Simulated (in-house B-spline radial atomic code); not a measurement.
Successive ionisation energies of rutherfordium; each step leads to the configuration of the next row (after the last: [Kr] 4d5). Dirac energy differences include first-order Breit, QED and recoil terms. NIST's values go from ground level to ground level; the uncertainty of those that are theory runs from under 0.1 % in few-electron ions to several per cent in heavy many-electron ones. Computed with a radial B-spline atomic code at the basis-set limit: Dirac-Hartree-Fock, average of the configuration, finite nuclei.

For ions that NIST doesn't list, the configuration is carried over from the isoelectronic series.

```json
{"ion": "Rf51+", "configuration": "[Kr] 4d10 4f7", "ionisation energy (eV)": "2856.3", "tabulated value (eV)": "-", "computed minus tabulated (eV)": "-", "highest orbital": "4f7/2", "largest mean radius (bohr)": "0.28199"}
{"ion": "Rf52+", "configuration": "[Kr] 4d10 4f6", "ionisation energy (eV)": "2944.2", "tabulated value (eV)": "-", "computed minus tabulated (eV)": "-", "highest orbital": "4f7/2", "largest mean radius (bohr)": "0.28078"}
{"ion": "Rf53+", "configuration": "[Kr] 4d10 4f5", "ionisation energy (eV)": "3033.2", "tabulated value (eV)": "-", "computed minus tabulated (eV)": "-", "highest orbital": "4f7/2", "largest mean radius (bohr)": "0.27957"}
{"ion": "Rf54+", "configuration": "[Kr] 4d10 4f4", "ionisation energy (eV)": "3123.2", "tabulated value (eV)": "-", "computed minus tabulated (eV)": "-", "highest orbital": "4f7/2", "largest mean radius (bohr)": "0.27836"}
{"ion": "Rf55+", "configuration": "[Kr] 4d10 4f3", "ionisation energy (eV)": "3214.2", "tabulated value (eV)": "-", "computed minus tabulated (eV)": "-", "highest orbital": "4f7/2", "largest mean radius (bohr)": "0.27715"}
{"ion": "Rf56+", "configuration": "[Kr] 4d10 4f2", "ionisation energy (eV)": "?", "tabulated value (eV)": "-", "computed minus tabulated (eV)": "-", "highest orbital": "?", "largest mean radius (bohr)": "?"}
{"ion": "Rf57+", "configuration": "[Kr] 4d10 4f1", "ionisation energy (eV)": "3399.3", "tabulated value (eV)": "-", "computed minus tabulated (eV)": "-", "highest orbital": "4f7/2", "largest mean radius (bohr)": "0.27474"}
{"ion": "Rf58+", "configuration": "[Kr] 4d10", "ionisation energy (eV)": "?", "tabulated value (eV)": "?", "computed minus tabulated (eV)": "?", "highest orbital": "?", "largest mean radius (bohr)": "?"}
{"ion": "Rf59+", "configuration": "[Kr] 4d9", "ionisation energy (eV)": "3984.4", "tabulated value (eV)": "3938", "computed minus tabulated (eV)": "46", "highest orbital": "4d5/2", "largest mean radius (bohr)": "0.27253"}
{"ion": "Rf60+", "configuration": "[Kr] 4d8", "ionisation energy (eV)": "?", "tabulated value (eV)": "?", "computed minus tabulated (eV)": "?", "highest orbital": "?", "largest mean radius (bohr)": "?"}
{"ion": "Rf61+", "configuration": "[Kr] 4d7", "ionisation energy (eV)": "4158.1", "tabulated value (eV)": "4116", "computed minus tabulated (eV)": "42", "highest orbital": "4d5/2", "largest mean radius (bohr)": "0.27052"}
{"ion": "Rf62+", "configuration": "[Kr] 4d6", "ionisation energy (eV)": "4245.9", "tabulated value (eV)": "4203", "computed minus tabulated (eV)": "43", "highest orbital": "4d5/2", "largest mean radius (bohr)": "0.26953"}
```

(1) Fill in the row of Rf56+.

(2) Fill in the row of Rf58+.

(3) Fill in the row of Rf60+.

Where a p, d or f electron is removed, the computed value is a mean over both j, so it misses the tabulated one by a part of the spin-orbit splitting; averaging over terms and missing correlation add to the gap, relatively most at low charge.

Results:

(1) ionisation energy (eV): 3306.2; highest orbital: 4f7/2; largest mean radius (bohr): 0.27594.

(2) ionisation energy (eV): 3898.5; tabulated value (eV): 3857; computed minus tabulated (eV): 41; highest orbital: 4d5/2; largest mean radius (bohr): 0.27354.

(3) ionisation energy (eV): 4071.0; tabulated value (eV): 4025; computed minus tabulated (eV): 46; highest orbital: 4d5/2; largest mean radius (bohr): 0.27152.

Time and hardware: 13 timed runs behind this took 0.53 to 2 s of wall time each (median 0.74 s), on one thread (processor not recorded).
